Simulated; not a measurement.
C3H7BO can be A, `CC1CB1O`, or B, `B/C(O)=C/C`.

Program: an electronic-structure code. Geometries: PBE0-D4/def2-TZVP. ΔE: electronic, gas phase. CBS: MP2 limit from def2 TZ/QZ plus the TZ coupled-cluster correction, frozen cores. DFT in def2-TZVPP. B3LYP here is the variant with VWN-RPA as its local correlation; programs differ in this. Each species was taken in one conformer, which may not be the lowest.

Question: Which is lower in electronic energy at CCSD(T)/CBS, and by how much? (Estimate.)

Answer: the program gave: A, by 26.9 kcal/mol.

Question: Give E(B) − E(A) in kcal/mol with ωB97M-V, r2SCAN-D4, CCSD(T)/def2-TZVPP, B3LYP, HF/def2-TZVPP, CCSD/def2-TZVPP, B2PLYP. (Estimate.)

Answer: Computed: ωB97M-V 28.7, r2SCAN-D4 27.4, CCSD(T)/def2-TZVPP 26.8, B3LYP 24.6, HF/def2-TZVPP 23.6, CCSD/def2-TZVPP 27.6, B2PLYP 26.0. None reverses the order clearly.

Largest T1 diagnostic: 0.012.

From PBE to PBE0 (25 % exact exchange), in def2-TZVPP and without D4, E(B) − E(A) moves by +2.2 kcal/mol. In def2-TZVPP, CCSD(T) changes the Hartree–Fock value by +3.2 kcal/mol (the triples alone add −0.8 kcal/mol) and MP2 changes it by +6.1 kcal/mol.

Wall times of runs on species here (12 atoms): PBE0-D4/def2-TZVPP single point (2 runs), 2.3 to 2.7 s each; CCSD(T)/def2-TZVPP single point (2 runs), 2 to 2.7 min each. They ran on 4 threads of Arm Neoverse V1 (where recorded). Some hosts were shared with other jobs. The program was a development build.
